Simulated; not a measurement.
Geometry optimisation, RKS PBE/def2-SVP.

Input file:

```yaml
crystal:
  periodic: [false, false, false]
  atoms:
    - { symbol: Sn, position_ang: [0.053004, 0.031934, -1.148037] }
    - { symbol: C, position_ang: [1.529037, -0.055928, 1.85843] }
    - { symbol: H, position_ang: [0.731981, -0.823207, 1.805853] }
    - { symbol: H, position_ang: [2.204266, -0.288828, 2.70431] }
    - { symbol: H, position_ang: [1.077686, 0.944623, 2.000575] }
    - { symbol: H, position_ang: [2.134559, -0.064823, 0.927779] }
    - { symbol: Cl, position_ang: [-1.107729, 1.98472, -0.319514] }
    - { symbol: Cl, position_ang: [-1.395605, -1.728491, -0.337295] }
basis:
  gaussian: { orbitals: def2-SVP }
hamiltonian:
  xc: pbe
relax:
  f_tol: 0.03
  max_steps: 50
```

Run as:

```bash
$ dft run input.yaml --threads 2 --pin off --max-ram 3072MiB --backend cpu --events-out ev --progress --plain --runs-dir out
```

Q: Where does it end, and by what steps?

A: The run converged. After 7 steps the energy has fallen by 0.008 eV; H6 moved furthest, 0.40 Å.

| step | energy less start (eV) | largest force component (eV/Å) | accepted |
| --- | --- | --- | --- |
| 0 | 0.0000 | 0.038 | yes |
| 1 | -0.0021 | 0.121 | yes |
| 2 | -0.0051 | 0.095 | yes |
| 3 | -0.0065 | 0.085 | yes |
| 4 | -0.0074 | 0.090 | yes |
| 5 | -0.0079 | 0.058 | yes |
| 6 | -0.0082 | 0.030 | yes |
| 7 | -0.0084 | 0.008 | yes |

```xyz
8
Properties=species:S:1:pos:R:3
Sn -0.058 0.082 -1.133
C 1.599 -0.087 1.835
H 0.914 -0.942 1.671
H 1.977 -0.131 2.874
H 1.054 0.868 1.697
H 2.460 -0.143 1.140
Cl -1.210 2.026 -0.273
Cl -1.508 -1.674 -0.319
```

Whether the end is a true minimum wasn't checked by a vibrational analysis.

Run time: 12 s on 2 threads of Arm Neoverse V2, with other jobs on the host, peak memory 0.13 GiB.
